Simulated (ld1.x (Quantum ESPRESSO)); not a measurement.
PBEsol ultrasoft dataset for P, non-relativistic all-electron reference.

phosphorus (P), ultrasoft, made with ld1.x (Quantum ESPRESSO) 7.5 (PBEsol, non-relativistic). Core [Ne], reference 3s2 3p3. Waves: 3s (bound): rcut 1.65, rcutus 1.80 bohr; 3s channel at -0.55 Ry: rcut 1.65, rcutus 1.80 bohr; 3p (bound): rcut 1.35, rcutus 1.85 bohr; 3p channel at 2.1 Ry: rcut 1.35, rcutus 1.85 bohr. Local part: all-electron potential smoothed inside 1.50 bohr (lloc = -1). Core correction: none. Augmentation charge: PSQ, radius 1.10 bohr.

(1) Estimate the cutoffs (Ry, on a coarse ladder) from which the occupation-weighted sum of valence levels, in a spherical-Bessel basis at the reference potential, stays within 10 and 1 mRy of its value at 400 Ry.

(2) Does the potential have ghost states?

(3) Is the overlap operator S = 1 + Σ q|β⟩⟨β| positive definite (Bessel basis up to 400 Ry)?

(4) Which valence shell sets the plane-wave cutoff?

(5) Tests: 3s2 3p2; 3s2 3p1; 3s2 3p0; 3s1 3p3; 3s2 3p3.3; 3s0 3p5; 3s1 3p4. Which has the largest error in its energy relative to the reference configuration, and how large is it?

Answers

(1) 12 Ry and 21 Ry.

(2) No extra level below or beside the all-electron valence levels (s, p, d, f tested).

(3) Yes: its lowest eigenvalue is 0.42 (s channel).

(4) 3p: its level needs 15 Ry to come within 1 mRy, against 6 Ry for 3s.

(5) 3s2 3p0, with +16 meV (all-electron minus pseudo) on +58.55 eV.

Run time: the calculation behind this took 0.96 s (wall time) on one thread (processor not recorded).
